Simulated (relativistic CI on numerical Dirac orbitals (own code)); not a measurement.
# Energy levels of No⁷⁵⁺

Method of calculation: Dirac-Coulomb-Breit CI, KLI orbitals optimised for each configuration, model QED, unscaled Slater integrals (own radial code, finite nucleus).

CI space (outside the closed core [Ne]): 3s2 3p6 3d9, 3s2 3p5 3d10, 3s 3p6 3d10, 3s2 3p6 3d8 4s, 3s2 3p6 3d8 4p, 3s2 3p4 3d10 4s, 3s2 3p6 3d8 4d, 3s2 3p5 3d9 4s, 3s2 3p6 3d8 4f, 3s2 3p4 3d10 4p, 3s2 3p6 3d7 4s2, 3s2 3p5 3d9 4p, 3s2 3p4 3d10 4d, 3s 3p5 3d10 4s, 3s2 3p6 3d7 4s 4p, 3s2 3p5 3d9 4d, 3s2 3p6 3d7 4s 4d, 3s2 3p6 3d8 5s, 3s 3p5 3d10 4p, 3s2 3p6 3d7 4p2, 3s2 3p5 3d9 4f, 3s2 3p5 3d8 4s2, 3s 3p6 3d9 4s, 3s2 3p6 3d8 5p, 3s 3p5 3d10 4d, 3s2 3p6 3d7 4p 4d, 3s2 3p6 3d8 5d, 3s2 3p5 3d8 4s 4p, 3s2 3p6 3d8 5f, 3p6 3d10 4s, 3s2 3p6 3d8 5g, 3s 3p6 3d9 4p, 3s2 3p6 3d7 4d2, 3s2 3p5 3d8 4s 4d, 3s2 3p5 3d8 4p2, 3p6 3d10 4p. Levels of other configurations are missing.

The lowest level is 3s2 3p6 3d9 2D_5/2, with 100 % of that term; Hund's rules for 3s2 3p6 3d9 give 2D with J = 5/2, in agreement.

| No. | Configuration | Term | J | E (eV) | % | Lifetime (s) | jj configuration (%) |
| --- | --- | --- | --- | --- | --- | --- | --- |
| 1 | 3s2 3p6 3d9 | 2D | 5/2 | 0.00 | 100 |  | 3d5/2^5 (100) |
| 2 | 3s2 3p6 3d9 | 2D | 3/2 | 308.24 | 100 | 4.13e-09 | 3d3/2^3 3d5/2^6 (100) |
| 3 | 3s2 3p5 3d10 | 2P° | 3/2 | 904.48 | 100 | 1.66e-13 | 3p3/2^3 (100) |
| 4 | 3s2 3p5 3d10 | 2P° | 1/2 | 2519.86 | 100 | 1.21e-14 | 3p1/2 3p3/2^4 (100) |
| 5 | 3s 3p6 3d10 | 2S | 1/2 | 2931.37 | 100 | 1.13e-14 | 3s (100) |
| 6 | 3s2 3p6 3d8 4s | 4F | 9/2 | 3408.74 | 83 | 9.55e-11 | 3d5/2^4 4s (100) |
| 7 | 3s2 3p6 3d8 4s | 2F | 7/2 | 3413.77 | 61 | 8.33e-12 | 3d5/2^4 4s (100) |
| 8 | 3s2 3p6 3d8 4s | 2D | 5/2 | 3424.20 | 48 | 2.53e-11 | 3d5/2^4 4s (100) |
| 9 | 3s2 3p6 3d8 4s | 2D | 3/2 | 3426.88 | 49 | 8.95e-12 | 3d5/2^4 4s (100) |
| 10 | 3s2 3p6 3d8 4s | 2S | 1/2 | 3457.92 | 56 | 6.89e-12 | 3d5/2^4 4s (100) |
| 11 | 3s2 3p6 3d8 4p | 4D° | 7/2 | 3581.16 | 45 | 7.88e-12 | 3d5/2^4 4p1/2 (100) |
| 12 | 3s2 3p6 3d8 4p | 2G° | 9/2 | 3583.11 | 41 | 1.04e-11 | 3d5/2^4 4p1/2 (100) |
| 13 | 3s2 3p6 3d8 4p | 2P° | 3/2 | 3595.90 | 30 | 1.05e-11 | 3d5/2^4 4p1/2 (100) |
| 14 | 3s2 3p6 3d8 4p | 2F° | 5/2 | 3596.96 | 39 | 9.99e-12 | 3d5/2^4 4p1/2 (100) |
| 15 | 3s2 3p6 3d8 4p | 2P° | 1/2 | 3629.14 | 66 | 7.05e-12 | 3d5/2^4 4p1/2 (100) |
| 16 | 3s2 3p6 3d8 4s | 4F | 7/2 | 3716.82 | 76 | 2.08e-11 | 3d3/2^3 3d5/2^5 4s (100) |
| 17 | 3s2 3p6 3d8 4s | 4F | 5/2 | 3718.39 | 63 | 1.50e-11 | 3d3/2^3 3d5/2^5 4s (100) |
| 18 | 3s2 3p6 3d8 4s | 4P | 5/2 | 3731.85 | 49 | 1.67e-11 | 3d3/2^3 3d5/2^5 4s (100) |
| 19 | 3s2 3p6 3d8 4s | 4P | 3/2 | 3733.34 | 28 | 1.55e-11 | 3d3/2^3 3d5/2^5 4s (100) |
| 20 | 3s2 3p6 3d8 4s | 2G | 9/2 | 3737.64 | 83 | 1.72e-11 | 3d3/2^3 3d5/2^5 4s (100) |
| 21 | 3s2 3p6 3d8 4s | 2G | 7/2 | 3739.17 | 82 | 1.25e-11 | 3d3/2^3 3d5/2^5 4s (100) |
| 22 | 3s2 3p6 3d8 4s | 4P | 3/2 | 3740.92 | 64 | 1.48e-11 | 3d3/2^3 3d5/2^5 4s (100) |
| 23 | 3s2 3p6 3d8 4s | 2P | 1/2 | 3744.24 | 67 | 7.53e-12 | 3d3/2^3 3d5/2^5 4s (100) |
| 24 | 3s2 3p6 3d8 4p | 4G° | 7/2 | 3888.78 | 54 | 2.29e-13 | 3d3/2^3 3d5/2^5 4p1/2 (100) |
| 25 | 3s2 3p6 3d8 4p | 4F° | 5/2 | 3890.43 | 38 | 4.69e-14 | 3d3/2^3 3d5/2^5 4p1/2 (100) |
| 26 | 3s2 3p6 3d8 4p | 2D° | 3/2 | 3903.58 | 26 | 1.16e-13 | 3d3/2^3 3d5/2^5 4p1/2 (100) |
| 27 | 3s2 3p6 3d8 4p | 2D° | 5/2 | 3905.86 | 28 | 3.52e-14 | 3d3/2^3 3d5/2^5 4p1/2 (100) |
| 28 | 3s2 3p6 3d8 4p | 2H° | 9/2 | 3908.81 | 61 | 1.05e-11 | 3d3/2^3 3d5/2^5 4p1/2 (100) |
| 29 | 3s2 3p6 3d8 4p | 4P° | 1/2 | 3910.82 | 51 | 1.06e-11 | 3d3/2^3 3d5/2^5 4p1/2 (100) |
| 30 | 3s2 3p6 3d8 4p | 2F° | 7/2 | 3913.28 | 53 | 2.11e-14 | 3d3/2^3 3d5/2^5 4p1/2 (100) |
| 31 | 3s2 3p6 3d8 4p | 4D° | 3/2 | 3916.70 | 42 | 2.41e-14 | 3d3/2^3 3d5/2^5 4p1/2 (100) |
| 32 | 3s2 3p6 3d8 4s | 4F | 3/2 | 4033.92 | 64 | 3.11e-11 | 3d3/2^2 3d5/2^6 4s (100) |
| 33 | 3s2 3p6 3d8 4s | 2F | 5/2 | 4035.95 | 37 | 1.05e-11 | 3d3/2^2 3d5/2^6 4s (100) |
| 34 | 3s2 3p6 3d8 4s | 2S | 1/2 | 4072.93 | 44 | 9.57e-12 | 3d3/2^2 3d5/2^6 4s (100) |
| 35 | 3s2 3p6 3d8 4p | 4G° | 11/2 | 4168.75 | 83 | 1.10e-13 | 3d5/2^4 4p3/2 (100) |
| 36 | 3s2 3p6 3d8 4p | 2D° | 5/2 | 4172.61 | 57 | 1.79e-14 | 3d5/2^4 4p3/2 (98) |
| 37 | 3s2 3p6 3d8 4p | 4F° | 9/2 | 4173.12 | 56 | 1.17e-13 | 3d5/2^4 4p3/2 (99) |
| 38 | 3s2 3p6 3d8 4p | 2F° | 7/2 | 4173.21 | 53 | 2.13e-14 | 3d5/2^4 4p3/2 (98) |
| 39 | 3s2 3p6 3d8 4p | 2D° | 5/2 | 4183.11 | 55 | 1.89e-14 | 3d5/2^4 4p3/2 (98) |
| 40 | 3s2 3p6 3d8 4p | 2P° | 1/2 | 4188.45 | 60 | 1.22e-13 | 3d5/2^4 4p3/2 (98) |
| 41 | 3s2 3p6 3d8 4p | 2F° | 7/2 | 4188.78 | 47 | 8.91e-14 | 3d5/2^4 4p3/2 (100) |
| 42 | 3s2 3p6 3d8 4p | 2P° | 3/2 | 4189.91 | 51 | 1.40e-14 | 3d5/2^4 4p3/2 (98) |
| 43 | 3s2 3p6 3d8 4p | 4G° | 5/2 | 4205.38 | 47 | 8.04e-14 | 3d3/2^2 3d5/2^6 4p1/2 (100) |
| 44 | 3s2 3p6 3d8 4p | 2D° | 3/2 | 4213.45 | 42 | 1.33e-14 | 3d3/2^2 3d5/2^6 4p1/2 (100) |
| 45 | 3s2 3p6 3d8 4p | 2P° | 3/2 | 4220.03 | 55 | 5.66e-14 | 3d5/2^4 4p3/2 (99) |

Energies count from the lowest computed level; ° marks odd parity; lifetimes are radiative, by E1, M1, E2, M2 decay to levels of this space only. Filled j subshells are mostly left out of the jj labels.

The mean weight of the leading LS term, summed over parents, in these 45 levels is 59 %, and that of the leading jj configuration (from the same eigenvectors) 100 %, so jj coupling describes them better and the LS labels are nominal.

At this charge energies of transitions that change n are usually good to better than 1 %, and those within a shell (Δn = 0) to a few per cent.

LS names give the leading component of a level, which can be under half, so a name can repeat, a term be missing and a line seem to break the LS rules.

The calculation behind this took 5.3 s (wall time) on one thread (processor not recorded).
